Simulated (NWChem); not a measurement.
|  | SMILES | formula | geometry optimised at |
|---|---|---|---|
| A | CCB(CC)CC | C6H15B | PBE0/def2-SVP |
| B | [NH]=[Mo](=[O])([OH])[Cl] | MoNH2O2Cl | PBE0/def2-SVP |
| C | I[SiH](I)I | SiHI3 | PBE-D3(BJ)/def2-SVP |
| D | [F][In] | InF, singlet | PBE0/def2-SVP |

Question: Rank by dipole moment, lowest first, as NWChem gives it at TPSS/def2-SVP; def2 core potentials past Kr. Flexible species stand in one conformer each, which need not be the lowest.

Answer: A (0.11 D), C (0.44 D), D (2.58 D), B (3.25 D)
